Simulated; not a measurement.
Two members of one family (BH3 adduct), computed with an electronic-structure code in the gas phase; def2 core potentials for Te, no spin–orbit coupling. The two geometries come from different levels. Binding counts from free atoms in the multiplicity of their measured ground term, without zero-point energy. The structures are stationary points that may keep the symmetry of their start.

First: B(SeMe2)H3 (singlet, charge 0, PBE0-D4/def2-SVP geometry).

Cartesian coordinates in Å:
```
B -1.052 -0.881 1.212
Se -0.235 0.836 0.392
C -0.628 0.578 -1.484
C 1.640 0.367 0.329
H -0.360 -0.450 -1.763
H -0.084 1.314 -2.089
H -1.710 0.720 -1.603
H 1.737 -0.644 -0.089
H 2.194 1.103 -0.266
H 2.002 0.371 1.365
H -2.252 -0.688 1.089
H -0.659 -0.835 2.369
H -0.594 -1.791 0.538
```

| level | HOMO (eV) | LUMO (eV) | gap (eV) | binding per atom (eV) |
| --- | --- | --- | --- | --- |
| PBE-D4/def2-SVP | -6.41 | -0.71 | 5.70 | 3.59 |
| PBE-D4/def2-TZVPD | -6.52 | -1.07 | 5.46 | 3.58 |
| r2SCAN-D4/def2-TZVP | -6.76 | -0.66 | 6.10 | 3.54 |
| PBE0-D4/def2-SVP | -7.65 | 0.22 | 7.87 | 3.56 |
| LC-ωPBE/def2-TZVP | -10.33 | 2.23 | 12.56 | 3.50 |

Second: B(TeMe2)H3 (singlet, charge 0, B3LYP-D4/def2-SVP geometry).

```xyz
13

B     1.1012   -0.7742    1.4867
Te   -0.6813    0.5242    0.7583
C    -1.4979   -0.8832   -0.6675
C     0.3828    1.6699   -0.7364
H    -0.6544   -1.3584   -1.1841
H    -2.1597   -0.3618   -1.3703
H    -2.0598   -1.6351   -0.0980
H     1.0688    0.9866   -1.2527
H    -0.3313    2.1287   -1.4332
H     0.9527    2.4451   -0.2081
H     0.5377   -1.6257    2.1494
H     1.7570    0.0292    2.1251
H     1.5841   -1.1454    0.4309
```

Task: Estimate the same table for the second.

Result: 
```json
{"level": "PBE-D4/def2-SVP", "HOMO (eV)": "-6.06", "LUMO (eV)": "-1.58", "gap (eV)": "4.47", "binding per atom (eV)": "3.52"}
{"level": "PBE-D4/def2-TZVPD", "HOMO (eV)": "-6.14", "LUMO (eV)": "-1.81", "gap (eV)": "4.33", "binding per atom (eV)": "3.52"}
{"level": "r2SCAN-D4/def2-TZVP", "HOMO (eV)": "-6.34", "LUMO (eV)": "-1.55", "gap (eV)": "4.79", "binding per atom (eV)": "3.48"}
{"level": "PBE0-D4/def2-SVP", "HOMO (eV)": "-7.13", "LUMO (eV)": "-0.76", "gap (eV)": "6.37", "binding per atom (eV)": "3.48"}
{"level": "LC-ωPBE/def2-TZVP", "HOMO (eV)": "-9.65", "LUMO (eV)": "1.19", "gap (eV)": "10.83", "binding per atom (eV)": "3.43"}
```

Time and hardware: 20 timed runs behind this (inputs of 13 atoms) took 0.9 to 34 s of wall time each (median 3.1 s), on 4 threads of Arm Neoverse V2. Among them: PBE-D4/def2-SVP single point (2 runs), 0.9 to 1.1 s each; PBE0-D4/def2-SVP single point (2 runs), 1.1 to 1.2 s each; PBE0-D4/def2-TZVP single point (2 runs), 2.2 to 2.4 s each; r2SCAN-D4/def2-TZVP single point (6 runs), 3.3 to 34 s each; B3LYP-D4/def2-SVP relaxation, 7.5 s; PBE0-D4/def2-SVP relaxation, 9 s. Launch command: `dft run in.yaml --threads 4 --pin off --events-out ev --progress --plain --max-ram 3916MiB`. Each time covers all that its run computed. The hosts were shared, so the times are rough. The program was a development build.
